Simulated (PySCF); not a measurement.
**Spinor energies of No⁸³⁺ (nobelium, charge +83)**

Start: [Ar] 3d1; 3d5/2 filled at m_j = +5/2. Calculated with PySCF 2.14 in an uncontracted even-tempered set (14 s from 36 bohr⁻², ratio 2.8; 13 p from 46 bohr⁻², ratio 2.8; 8 d from 46 bohr⁻², ratio 2.8; 3 f from 140 bohr⁻², ratio 3): generalised Hartree-Fock with the X2C-1e Hamiltonian and a Gaussian nucleus; one run each with spin-orbit coupling (SO) screened by Boettger's factors, then bare. This is a chosen level, not necessarily the ground level.

```tsv
spinor shell	electrons	ε, screened SO (eV)	ε, bare SO (eV)	weight of nominal j (bare SO)	rms radius, bare SO (bohr)
1s1/2	2	-157798.4	-157791.7	1.000	0.0129
2s1/2	2	-36883.9	-36882.3	1.000	0.0521
2p1/2	2	-35979.9	-36124.6	1.000	0.0429
2p3/2	4	-29421.1	-29392.1	1.000	0.0538
3s1/2	2	-14348.9	-14348.4	1.000	0.130
3p1/2	2	-13980.7	-14017.9	1.000	0.121
3p3/2	4	-12231.7	-12223.7	1.000	0.141
3d5/2	1	-11504.6	-11490.4	1.000	0.123
```

```tsv
quantity	screened SO	bare SO
E (hartree)	-27793.25091	-27800.99088
M_J	5/2	5/2
⟨J²⟩	8.750	8.750
⟨L²⟩	6.266	6.278
⟨S²⟩	1.016	1.029
```

Each row is a mean over spinors that exchange with the open shell spreads, by up to 39.410 eV (3p3/2).

Breit and QED terms are absent; they matter most for the inner s and p1/2 levels.

Densities and radii are taken from the X2C orbitals without a picture-change correction, which distorts them close to the nucleus.
